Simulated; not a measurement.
[Mn(bpy)2]2+ (C20H16MnN4²⁺). The state is a quartet with charge 2. Geometry r2SCAN-D4/def2-SVP; atoms count from 1.

Cartesian coordinates in Å:
```
Mn -0.0041 -0.0257 -0.0255
N 0.4996 1.8730 -0.1760
C 1.0579 2.6080 0.8155
C 1.5822 3.8756 0.5916
C 1.5293 4.4128 -0.6997
C 0.9827 3.6483 -1.7302
C 0.4868 2.3713 -1.4535
C -0.0408 1.4420 -2.4492
C -0.3504 1.7731 -3.7716
C -0.8886 0.8026 -4.6158
C -1.1231 -0.4831 -4.1138
C -0.7908 -0.7596 -2.7932
N -0.2416 0.1704 -1.9770
H 1.0797 2.1567 1.8114
H 2.0216 4.4329 1.4228
H 1.9268 5.4110 -0.9041
H 0.9656 4.0333 -2.7516
H -0.1899 2.7903 -4.1340
H -1.1390 1.0499 -5.6512
H -1.5618 -1.2666 -4.7364
H -0.9700 -1.7496 -2.3636
N -0.5599 -0.1334 1.8616
C -1.1749 0.8607 2.5459
C -1.7291 0.6592 3.8044
C -1.6440 -0.6105 4.3872
C -1.0385 -1.6449 3.6742
C -0.5164 -1.3927 2.4026
C 0.0724 -2.3984 1.5224
C 0.4186 -3.6977 1.9058
C 1.0132 -4.5535 0.9793
C 1.2648 -4.0857 -0.3161
C 0.8957 -2.7869 -0.6455
N 0.2928 -1.9605 0.2415
H -1.2224 1.8388 2.0592
H -2.2144 1.4917 4.3201
H -2.0612 -0.7958 5.3808
H -0.9945 -2.6514 4.0948
H 0.2430 -4.0322 2.9302
H 1.2924 -5.5708 1.2680
H 1.7449 -4.7182 -1.0666
H 1.0852 -2.3845 -1.6448
```

Single mean-field runs in def2-TZVP are fitted with def2-universal-jkfit. At PBE0-D4/def2-TZVP a sextet of charge 2 lies 1.24 eV below the quartet, each at its own geometry.

(1) Estimate the Mulliken populations of the heavy atoms from the PBE0/def2-TZVP orbitals of the program.

(2) Where does the spin sit?

(3) And the Mayer bond orders between heavy atoms (over 0.3)?

Results:

(1) 
```json
{"atom": "Mn1", "charge (e)": "0.40", "spin (α − β)": "3.14", "d electrons": "5.55"}
{"atom": "N2", "charge (e)": "-0.18", "spin (α − β)": "-0.08", "d electrons": "–"}
{"atom": "C3", "charge (e)": "-0.06", "spin (α − β)": "0.03", "d electrons": "–"}
{"atom": "C4", "charge (e)": "-0.10", "spin (α − β)": "-0.01", "d electrons": "–"}
{"atom": "C5", "charge (e)": "-0.08", "spin (α − β)": "0.02", "d electrons": "–"}
{"atom": "C6", "charge (e)": "-0.16", "spin (α − β)": "-0.01", "d electrons": "–"}
{"atom": "C7", "charge (e)": "0.20", "spin (α − β)": "0.01", "d electrons": "–"}
{"atom": "C8", "charge (e)": "0.22", "spin (α − β)": "0.02", "d electrons": "–"}
{"atom": "C9", "charge (e)": "-0.16", "spin (α − β)": "-0.01", "d electrons": "–"}
{"atom": "C10", "charge (e)": "-0.08", "spin (α − β)": "0.03", "d electrons": "–"}
{"atom": "C11", "charge (e)": "-0.10", "spin (α − β)": "-0.02", "d electrons": "–"}
{"atom": "C12", "charge (e)": "-0.06", "spin (α − β)": "0.03", "d electrons": "–"}
{"atom": "N13", "charge (e)": "-0.18", "spin (α − β)": "-0.08", "d electrons": "–"}
{"atom": "N22", "charge (e)": "-0.18", "spin (α − β)": "-0.08", "d electrons": "–"}
{"atom": "C23", "charge (e)": "-0.06", "spin (α − β)": "0.03", "d electrons": "–"}
{"atom": "C24", "charge (e)": "-0.10", "spin (α − β)": "-0.01", "d electrons": "–"}
{"atom": "C25", "charge (e)": "-0.08", "spin (α − β)": "0.02", "d electrons": "–"}
{"atom": "C26", "charge (e)": "-0.16", "spin (α − β)": "-0.01", "d electrons": "–"}
{"atom": "C27", "charge (e)": "0.20", "spin (α − β)": "0.01", "d electrons": "–"}
{"atom": "C28", "charge (e)": "0.22", "spin (α − β)": "0.02", "d electrons": "–"}
{"atom": "C29", "charge (e)": "-0.16", "spin (α − β)": "-0.01", "d electrons": "–"}
{"atom": "C30", "charge (e)": "-0.08", "spin (α − β)": "0.03", "d electrons": "–"}
{"atom": "C31", "charge (e)": "-0.10", "spin (α − β)": "-0.02", "d electrons": "–"}
{"atom": "C32", "charge (e)": "-0.06", "spin (α − β)": "0.03", "d electrons": "–"}
{"atom": "N33", "charge (e)": "-0.18", "spin (α − β)": "-0.08", "d electrons": "–"}
```
Mulliken values depend strongly on the basis.

(2) Summed by element: Mn 3.14, N -0.30, C 0.17, H -0.01, of 3 unpaired in all. Largest on single atoms: Mn1 3.14, N22 -0.08, N2 -0.08.

(3) Mn1–N2 0.61 (1.97 Å); Mn1–N13 0.60 (1.98 Å); Mn1–N22 0.61 (1.97 Å); Mn1–N33 0.60 (1.98 Å); N2–C3 1.34 (1.35 Å); N2–C7 1.22 (1.37 Å); C3–C4 1.47 (1.39 Å); C4–C5 1.43 (1.40 Å); C5–C6 1.45 (1.39 Å); C6–C7 1.43 (1.40 Å); C7–C8 1.03 (1.46 Å); C8–C9 1.43 (1.40 Å); C8–N13 1.21 (1.37 Å); C9–C10 1.45 (1.39 Å); C10–C11 1.43 (1.40 Å); C11–C12 1.48 (1.39 Å); C12–N13 1.34 (1.35 Å); N22–C23 1.34 (1.35 Å); N22–C27 1.22 (1.37 Å); C23–C24 1.47 (1.39 Å); C24–C25 1.43 (1.40 Å); C25–C26 1.45 (1.39 Å); C26–C27 1.43 (1.40 Å); C27–C28 1.03 (1.46 Å); C28–C29 1.43 (1.40 Å); C28–N33 1.21 (1.37 Å); C29–C30 1.45 (1.39 Å); C30–C31 1.43 (1.40 Å); C31–C32 1.48 (1.39 Å); C32–N33 1.34 (1.35 Å).
